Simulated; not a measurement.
Species: Md IV. Configuration: [Rn] 5f11.5 6f0.5 (fractional occupations, a model configuration). Method: scalar-relativistic Kohn-Sham, LDA (Slater exchange, Perdew-Wang correlation), spin-polarised, spherical densities, finite nucleus; open shells are filled with parallel spins first (spin-orbit coupling, left out, can overturn this in heavy ions); Fermi nuclear charge, rms radius 5.89 fm (estimated from 0.836 A^(1/3) + 0.57 fm); computed with a radial shooting solver on a logarithmic mesh with Libxc functionals.

Normalised radial functions P(r) = r R(r), r in bohr:

r         6s down    7s up
0.001334   0.1101   0.0450
0.002174   0.1360   0.0556
0.003542   0.1533   0.0626
0.005769   0.1435   0.0586
0.009474   0.0778   0.0318
0.01543   -0.0577  -0.0236
0.02514   -0.2042  -0.0834
0.04129   -0.1656  -0.0675
0.06726    0.1690   0.0693
0.1096     0.2621   0.1065
0.1785    -0.3259  -0.1340
0.2931    -0.0863  -0.0294
0.4775     0.6083   0.2389
0.7779    -0.5599  -0.2604
1.277     -1.0333  -0.1684
2.081     -0.3157   0.6057
3.39      -0.0199   0.5665
5.522     -0.0001   0.1136
9.068     0.0000   0.0026
14.77     0.0000   0.0000

6s down: eigenvalue -96.074 eV, 5 radial nodes at r = 0.0129, 0.0542, 0.140, 0.305, 0.648 bohr, <r> = 1.21 bohr, 90 % of the charge inside 1.72 bohr. 7s up (empty): eigenvalue -27.430 eV, 6 radial nodes at r = 0.0129, 0.0542, 0.140, 0.303, 0.630, 1.42 bohr, <r> = 2.82 bohr, 90 % of the charge inside 3.99 bohr.

The calculation behind this needed 0.39 s on one thread (processor not recorded).
